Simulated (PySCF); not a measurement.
**A survey of $^{17}$O NMR shifts**

[PySCF 2.14.0 with density-fitted response routines: PBE0/pcSseg-1 with gauge-including orbitals; geometry: GFN2-xTB; single conformer; in vacuum; equivalent nuclei averaged; non-relativistic]

Shieldings were converted by a linear fit to measured shifts: $^{17}$O: δ = 266.70 − 0.911σ (rms 10.7 ppm, 155 shifts, 12.2 ppm with the 3 outliers that the fit left out vs liquid water, solution or neat liquid). A few per cent of atoms miss by over 2 rms, more outside the fitted compound classes.

(1) Give the $^{17}$O shifts of `CO[C@]([SiH3])(C#N)C=O`, `FC(F)=COCC(F)(F)F`, `Cc1nocc1O[SiH3]`, `C/C=C(\C#N)O[SiH2]OC`, `C=CC(=O)N[SiH2]C(C)=O`, `FCO/C(F)=C\C(F)(F)F`, `CO[Si@@H](O)[C@H]1C[C@@H]1C#N`.

(2) Match the shifts 127.3, 12.1, -37.3 ppm to `COC(=C(F)F)C(F)(F)F`, `FC(F)O/C=C/C(F)(F)F`, `FC(F)(F)[C@H]1OCC1(F)F`.

Answers

(1) 
```
                                                        compound                     environment  δ (ppm)
           [CH3:1][O:2][C@:3]([SiH3:4])([C:5]#[N:6])[CH:7]=[O:8]             O8: aldehyde oxygen    596.5
           [CH3:1][O:2][C@:3]([SiH3:4])([C:5]#[N:6])[CH:7]=[O:8]                O2: ether oxygen     -7.5
                                               FC(F)=COCC(F)(F)F                    ether oxygen     14.2
                [CH3:1][c:2]1[n:3][o:4][cH:5][c:6]1[O:7][SiH3:8]        O4: aromatic ring oxygen    289.0
                [CH3:1][c:2]1[n:3][o:4][cH:5][c:6]1[O:7][SiH3:8]      O7: oxygen bonded to C, Si      3.2
     [CH3:1]/[CH:2]=[C:3](\[C:4]#[N:5])[O:6][SiH2:7][O:8][CH3:9]      O6: oxygen bonded to C, Si     61.2
     [CH3:1]/[CH:2]=[C:3](\[C:4]#[N:5])[O:6][SiH2:7][O:8][CH3:9]      O8: oxygen bonded to C, Si    -34.9
   [CH2:1]=[CH:2][C:3](=[O:4])[NH:5][SiH2:6][C:7]([CH3:8])=[O:9]             O9: carbonyl oxygen    710.2
   [CH2:1]=[CH:2][C:3](=[O:4])[NH:5][SiH2:6][C:7]([CH3:8])=[O:9]  O4: amide-type carbonyl oxygen    327.4
                                             FCO/C(F)=C\C(F)(F)F                    ether oxygen    116.1
[CH3:1][O:2][Si@@H:3]([OH:4])[C@H:5]1[CH2:6][C@@H:7]1[C:8]#[N:9]      O4: oxygen bonded to Si, H     -9.3
[CH3:1][O:2][Si@@H:3]([OH:4])[C@H:5]1[CH2:6][C@@H:7]1[C:8]#[N:9]      O2: oxygen bonded to C, Si    -17.1
```

(2) 127.3: FC(F)O/C=C/C(F)(F)F (ether oxygen); 12.1: COC(=C(F)F)C(F)(F)F (ether oxygen); -37.3: FC(F)(F)[C@H]1OCC1(F)F (ether oxygen).

In solution the two oxygens of a carboxylic acid give one averaged line by proton exchange, and hydrogen bonding shields acid and N–H amide carbonyl oxygens by tens of ppm; neither is in these numbers.

Run times: 10 timed runs behind this (PBE0/pcSseg-1 NMR shielding; inputs of 13 to 18 atoms) took 22 to 64 s of wall time each (median 47 s), on one thread of various Arm Neoverse processors. The hosts were shared with other jobs, which can slow a run.
